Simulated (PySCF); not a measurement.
One of the candidates below gave these computed data.

All candidates are C4H11NSi.

| technique | computed result |
| --- | --- |
| Valence photoelectron | vertical ionisation energy: 8.72 eV [ΔSCF wB97X-D/def2-SVPD] |
| Polarisability | 81.9 au [wB97X-D/def2-SVPD] |
| UV, strongest line | among the 10 lowest singlet transitions: S7 at 8.17 eV (152 nm, f = 0.044) [TDDFT wB97X-D/def2-SVPD] |
| Triplet | lowest triplet excitation (Tamm–Dancoff): 6.00 eV [TDA wB97X-D/def2-SVPD] |
| Rotational structure | rotational constants A, B, C: 8.748, 1.303, 1.220 GHz [PBE0-D3(BJ)/def2-SVP] |
| UV, first state | lowest singlet excitation: 6.19 eV (200 nm, f = 0.003) [TDDFT wB97X-D/def2-SVPD] |
| Dipole | 1.06 D [wB97X-D/def2-SVPD] |
| 13C NMR | chemical shifts (computed TMS as zero) by class: 32.3 (1 C), 2.2 (2 C), -6.4 (1 C) ppm [GIAO PBE0/pcSseg-1] |

The electronic properties come from PySCF, for the isolated species, density fitting. Levels stand in brackets. The structure is a single PBE0-D3(BJ)/def2-SVP conformer in the gas phase; no vibrational or solvent corrections. NMR values are class means; diastereotopic atoms form classes of their own.

**Question.** Which candidate is it?
A. `CN[SiH2]C1CC1`
B. `C[C@H]1CC[SiH2]N1`
C. `N[SiH2]C1CCC1`
D. `[SiH3]NCC1CC1`
E. `C[C@@H]1CCN[SiH2]1`

**Answer.** A. It is `CN[SiH2]C1CC1`. Numbering: `[CH3:1][NH:2][SiH2:3][CH:4]1[CH2:5][CH2:6]1`. Its formula, C4H11NSi, gives 1 degree of unsaturation: 1 ring and 0 π bonds in the structure found. 4 carbons fall into 3 classes; from least to most shielded: N-methyl carbon [C1] (32.3 ppm), three-membered-ring carbon [C5/C6] (2.2 ppm, 2 C, up to 3.9 ppm apart in this geometry), ring sp3 carbon bound to silicon [C4] (-6.4 ppm). The first electron is taken from the HOMO, whose largest Löwdin shares are 0.56 on the silicon-bound nitrogen, 0.11 on the N-methyl carbon, 0.10 on the SiH2 silicon and 0.06 on an Si–H hydrogen. The optimised geometry has point group C1 and is an asymmetric top.

The others, at the same levels:
- `C[C@H]1CC[SiH2]N1` fails: it has 4 carbon classes against 3; its computed 13C shifts are 54.6 (1 C), 37.0 (1 C), 26.4 (1 C), 10.0 (1 C) ppm, vertical ionisation energy is 8.56 eV (against 8.72 eV) and rotational constant A is 5.118 GHz (against 8.748 GHz).
- `N[SiH2]C1CCC1` fails: its computed lowest singlet excitation is 6.53 eV (190 nm, f = 0.020) (against 6.19 eV), vertical ionisation energy is 9.38 eV (against 8.72 eV) and lowest triplet excitation (Tamm–Dancoff) is 6.27 eV (against 6.00 eV).
- `[SiH3]NCC1CC1` fails: its computed 13C shifts are 52.7 (1 C), 16.8 (1 C), 5.8 (2 C) ppm, rotational constant A is 8.389 GHz (against 8.748 GHz) and smallest rotational constant is 1.146 GHz (against 1.220 GHz).
- `C[C@@H]1CCN[SiH2]1` fails: its computed lowest singlet excitation is 6.03 eV (206 nm, f = 0.005) (against 6.19 eV), rotational constant A is 4.157 GHz (against 8.748 GHz) and smallest rotational constant is 1.775 GHz (against 1.220 GHz).

Each candidate is one conformer, not necessarily the lowest. Dipoles, sizes and rotational constants follow the conformer. The torsions of the flexible species, by atom-mapped SMILES:
- `[CH3:1][NH:2][SiH2:3][CH:4]1[CH2:5][CH2:6]1`: C1–N2–Si3–C4 164°, N2–Si3–C4–C5 90°
- `[NH2:1][SiH2:2][CH:3]1[CH2:4][CH2:5][CH2:6]1`: N1–Si2–C3–C4 -163°, H–N1–Si2–C3 161°, H–N1–Si2–C3 -60°
- `[SiH3:1][NH:2][CH2:3][CH:4]1[CH2:5][CH2:6]1`: Si1–N2–C3–C4 144°, N2–C3–C4–C5 -150°

The conformers of `C[C@H]1CC[SiH2]N1` and `C[C@@H]1CCN[SiH2]1` aren't listed.

Wall time of the runs with 17 atoms in the input: PBE0/pcSseg-1 NMR shielding (3 runs), 19 to 29 s each; PBE0-D3(BJ)/def2-SVP geometry optimisation (4 runs), 38 s to 1.8 min each; TDDFT wB97X-D/def2-SVPD (4 runs), 69 s to 2.5 min each. They ran on one thread (processor not recorded). The times give a sense of scale, and aren't a controlled comparison.
